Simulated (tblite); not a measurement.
H$_{2}$B$_{3}$Cl$_{3}$N$_{3}$, charge -1, singlet, geometry from GFN2-xTB (a state made from the parent by changing its charge); IPEA1-xTB in tblite.

Input for tblite:
```
$ tblite run mol.xyz --method ipea1 --charge -1 --spin 0 --json tblite.json --no-restart

# file mol.xyz
11

Cl     3.06833210    -0.78087770    -0.22114493
B      1.39523143    -0.24456683    -0.09728063
N      1.03244511     1.07272525    -0.03479517
B     -0.29520844     1.38750646     0.06020797
Cl    -0.89170251     3.04242700     0.14778879
N     -1.33483110     0.36323038     0.09690349
B     -0.94591461    -0.98281881     0.03187894
Cl    -2.17287253    -2.25764566     0.07322953
N      0.41139037    -1.32269852    -0.06578195
H     -2.30776230     0.62705470     0.16750697
H      0.71031960    -2.28682052    -0.11367042
```

The log (banner, timings and long lists left out):

```
xTB calculator
 | screened Coulomb repulsion
 | Coulomb electrostatics
 |  * isotropic Klopman-Ohno-Mataga-Nishimoto electrostatics
 |  * onsite third-order electrostatics
 | DFT-D3(BJ) dispersion correction

halogen bonding energy    0.0000000000000E+00 Eh
repulsion energy          3.2230264579269E-01 Eh
dispersion energy        -6.5233592145028E-03 Eh
number of electrons       4.8000000000000E+01 e
integral cutoff           4.0000000000000E+01 bohr

------------------------------------------------------------
  cycle        total energy    energy error   density error
------------------------------------------------------------
      1     -30.26415419635  -3.0579933E+01   7.1905701E-01
      2     -30.85630969072  -5.9215549E-01   4.1996528E-01
      3     -30.99262181657  -1.3631213E-01   2.6286869E-01
      4     -31.09007425448  -9.7452438E-02   2.5640441E-02
      5     -31.09433605850  -4.2618040E-03   6.7045469E-03
      6     -31.09439757271  -6.1514207E-05   4.6172952E-03
      7     -31.09447338221  -7.5809497E-05   8.9959530E-04
      8     -31.09447460925  -1.2270415E-06   4.5757940E-04
      9     -31.09447512372  -5.1447622E-07   6.9353176E-05
     10     -31.09447514837  -2.4644429E-08   4.4429518E-06
------------------------------------------------------------

electronic energy        -3.1410254434946E+01 Eh
total energy             -3.1094475148368E+01 Eh

Post processing:
 | Mayer-Wiberg bond orders

[Info] JSON dump of results written to 'tblite.json'
```
